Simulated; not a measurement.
Results of a calculation; reference values are marked as such.
Trend from Ac to Lr: ionisation energy by Delta-SCF between NIST ground configurations, and size. Code: a radial shooting solver on a logarithmic mesh with Libxc functionals. Model: scalar-relativistic Kohn-Sham, PBE, spin-polarised, spherical densities, finite nucleus; open shells are filled with parallel spins first (spin-orbit coupling, left out, can overturn this in heavy ions); Fermi nuclear charge, rms radius of each element as measured or else 0.836 A^(1/3) + 0.57 fm.

\begin{tabular}{lrrrrrrrr}
species & configuration & configuration of the ion & IE (eV) & NIST (eV) & kind & outermost & <r> outermost (bohr) & r at 0.001 e/bohr^3 (bohr) \\ \hline
Ac & [Rn] 6d1 7s2 & [Rn] 7s2 & 5.238 & 5.380 & exp. & 7s & 4.38 & 5.54 \\
Th & [Rn] 6d2 7s2 & [Rn] 6d1 7s2 & 6.530 & 6.307 & exp. & 7s & 4.15 & 5.45 \\
Pa & [Rn] 5f2 6d1 7s2 & [Rn] 5f2 7s2 & 5.658 & 5.9 & semi-emp. & 7s & 4.23 & 5.41 \\
U & [Rn] 5f3 6d1 7s2 & [Rn] 5f3 7s2 & 5.726 & 6.194 & exp. & 7s & 4.17 & 5.36 \\
Np & [Rn] 5f4 6d1 7s2 & [Rn] 5f4 6d1 7s1 & 6.112 & 6.266 & exp. & 7s & 4.12 & 5.31 \\
Pu & [Rn] 5f6 7s2 & [Rn] 5f6 7s1 & 5.777 & 6.026 & exp. & 7s & 4.27 & 5.23 \\
Am & [Rn] 5f7 7s2 & [Rn] 5f7 7s1 & 5.818 & 5.974 & exp. & 7s & 4.23 & 5.19 \\
Cm & [Rn] 5f7 6d1 7s2 & [Rn] 5f7 7s2 & 5.666 & 5.992 & exp. & 7s & 3.98 & 5.20 \\
Bk & [Rn] 5f9 7s2 & [Rn] 5f9 7s1 & 6.139 & 6.198 & exp. & 7s & 4.06 & 5.12 \\
Cf & [Rn] 5f10 7s2 & [Rn] 5f10 7s1 & 6.262 & 6.282 & exp. & 7s & 4.00 & 5.08 \\
Es & [Rn] 5f11 7s2 & [Rn] 5f11 7s1 & 6.374 & 6.368 & exp. & 7s & 3.93 & 5.05 \\
Fm & [Rn] 5f12 7s2 & [Rn] 5f12 7s1 & 6.479 & 6.5 & semi-emp. & 7s & 3.88 & 5.01 \\
Md & [Rn] 5f13 7s2 & [Rn] 5f13 7s1 & 6.580 & 6.6 & semi-emp. & 7s & 3.82 & 4.98 \\
No & [Rn] 5f14 7s2 & [Rn] 5f14 7s1 & 6.679 & 6.626 & exp. & 7s & 3.77 & 4.95 \\
Lr & [Rn] 5f14 7s2 7p1 & [Rn] 5f14 7s2 & 4.009 & 4.96 & exp. & 7p & 5.14 & 5.29 \\
\end{tabular}

Reference values: NIST Atomic Spectra Database (exp. = measured, semi-emp. = semi-empirical, theory = theoretical value adopted there). Open shells are spherical and high-spin; term and fine-structure splittings are not resolved. Spin-orbit splitting is averaged out at the scalar-relativistic level.

Cost: 30 timed runs behind this took 0.35 to 0.42 s of wall time each (median 0.39 s), on one thread (processor not recorded).
